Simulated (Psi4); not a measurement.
Intended: C$_{4}$H$_{13}$N$_{2}$Si, charge +1, singlet, at a GFN2-xTB geometry (a state made from the parent by changing its charge), SVWN/STO-3G (Psi4 1.11).

Here is a job for Psi4.
```
memory 2 GB

molecule {
1 1
C     1.61334050   -1.27671137    0.79868427
N     1.47161817   -0.05566807    0.01608865
C     2.71427400    0.32250311   -0.64415659
Si    0.04592144    0.80795579   -0.19279041
N    -1.46903040    0.10119801   -0.02695278
C    -1.76083414   -1.31833640   -0.17946683
C    -2.64667289    0.86689119    0.36034922
H     0.70457595   -1.49434475    1.35229669
H     1.85157919   -2.12169857    0.15053243
H     2.43191909   -1.15227728    1.50896601
H     3.01117216   -0.45500019   -1.34997237
H     2.60504527    1.25889054   -1.18484993
H     3.50655244    0.43519622    0.09668697
H     0.12543545    2.20694935   -0.52661132
H    -2.57925454   -1.43998717   -0.89041271
H    -0.89510681   -1.85791296   -0.55239757
H    -2.07163929   -1.75010541    0.77333825
H    -2.42387508    1.92867249    0.42424943
H    -3.00706896    0.52719303
H    -3.44099423    0.71825488   -0.37191775
}

set {
  basis sto-3g
}

energy('svwn')
print_variables()
```

Output, abridged:

```
Traceback (most recent call last):
  File "psi4", line 375, in <module>
  File "<string>", line 15, in <module>
  File "site-packages/psi4/driver/molutil.py", line 285, in geometry
  File "site-packages/qcelemental/molparse/from_string.py", line 263, in from_string
  File "site-packages/qcelemental/molparse/from_string.py", line 237, in from_string
  File "site-packages/qcelemental/molparse/from_string.py", line 218, in parse_as_psi4_ish

qcelemental.exceptions.MoleculeFormatError: Unprocessable Molecule remnants under [psi4, xyz, xyz+, psi4+]:
H    -3.00706896    0.52719303

Printing out the relevant lines from the Psithon --> Python processed input file:
    from psi4.driver.wrapper_database import database, db, DB_RGT, DB_RXN
    from psi4.driver.wrapper_autofrag import auto_fragments
    psi4_io = core.IOManager.shared_object()
    core.set_memory_bytes(2000000000)

--> geometry("""
    1 1
    C     1.61334050   -1.27671137    0.79868427
    N     1.47161817   -0.05566807    0.01608865
    C     2.71427400    0.32250311   -0.64415659
    Si    0.04592144    0.80795579   -0.19279041

!------------------------------------------------------------------!
!                                                                  !
!  Unprocessable Molecule remnants under [psi4, xyz, xyz+, psi4+]: !
! H    -3.00706896    0.52719303                                   !
!                                                                  !
!------------------------------------------------------------------!
```

Task: Diagnose this run.

Result: The z coordinate of atom 19 was lost. The program stops before any SCF cycle: `qcelemental.exceptions.MoleculeFormatError: Unprocessable Molecule remnants under [psi4, xyz, xyz+, psi4+]:`. Mend: give three coordinates.
```diff
-H    -3.00706896    0.52719303
+H    -3.00706896    0.52719303    1.33274607
```
The mended run converges to -550.05505 Eh.
